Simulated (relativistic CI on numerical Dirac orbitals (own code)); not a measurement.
Calculated at this level of theory: Dirac-Coulomb-Breit CI, orbitals from a KLI potential per configuration, model QED (radiative potential, 1s self-energy scaled to tabulated hydrogen-like ionisation energies), unscaled Slater integrals (own radial code, finite nucleus).

CI space (outside the closed core [Kr] 4d10 4f14): 5s²5p⁶5d, 5s²5p⁶5f, 5s²5p⁵5d², 5s²5p⁶5g, 5s²5p⁶6s, 5s5p⁶5d², 5s²5p⁵5d5f, 5s²5p⁶6p, 5s²5p⁵5d5g, 5s5p⁶5d5f, 5s²5p⁶6d, 5s²5p⁵5d6s, 5s5p⁶5d5g, 5s²5p⁶6f, 5s²5p⁵5d6p, 5s²5p⁶7s, 5s²5p⁶7p, 5s²5p⁶6g, 5s5p⁶5f6s, 5p⁶5d³, 5p⁵5d⁴, 5p⁵5d³5f, 5p⁶5d5f², 5p⁶5f³, 5p⁵5d²5f², 5p⁶5f²5g, 5p⁶5f²6s, 5p⁵5d5f³, 5s5p⁶5f², 5s5p⁵5f³. Double excitations out of closed p, d and f shells are left out; levels of such configurations are missing from the list, as are those of other unlisted configurations, and high levels can miss mixing partners. These lack a partner that the ground configuration has and come out too high: 5s²5p⁵5d5g, 5s²5p⁵5d6s, 5s²5p⁵5d6p, 5s²5p⁶6p, 5s²5p⁶6d.

At this charge energies of transitions that change n are usually good to better than 1 %, and those within a shell (Δn = 0) to a few per cent.

Outline of the computed level scheme of Md XXXIII. Lowest level of each configuration: 5s²5p⁶5d ²D3/2 at 0.000 eV; 5s²5p⁵5d² ⁴D°3/2 at 127.015 eV; 5s²5p⁶5f ²F°5/2 at 196.705 eV; 5s²5p⁶6s ²S1/2 at 225.174 eV; 5s²5p⁶6p ²P°1/2 at 266.236 eV.

Some strong electric-dipole decays among the lowest 45 levels: 5s²5p⁵5d² ²D°3/2 → 5s²5p⁶5d ²D3/2 (5.6e+12 s⁻¹); 5s²5p⁶6p ²P°1/2 → 5s²5p⁶5d ²D3/2 (4.4e+12 s⁻¹); 5s²5p⁵5d² ²D°5/2 → 5s²5p⁶5d ²D5/2 (4.1e+12 s⁻¹); 5s²5p⁵5d² ²F°7/2 → 5s²5p⁶5d ²D5/2 (3.8e+12 s⁻¹); 5s²5p⁶5f ²F°5/2 → 5s²5p⁶5d ²D3/2 (1.4e+12 s⁻¹); 5s²5p⁶5f ²F°7/2 → 5s²5p⁶5d ²D5/2 (1.4e+12 s⁻¹); 5s²5p⁵5d² ⁴G°5/2 → 5s²5p⁶5d ²D3/2 (1.3e+12 s⁻¹); 5s²5p⁵5d² ²P°1/2 → 5s²5p⁶5d ²D3/2 (1.2e+12 s⁻¹).

LS names give the leading component of a level, which can be under half, so a name can repeat, a term be missing and a line seem to break the LS rules.

Timing: the calculation behind this needed 9.4 s (wall time) on one thread of Intel Xeon 6975P-C (Granite Rapids). The host was shared with other jobs.
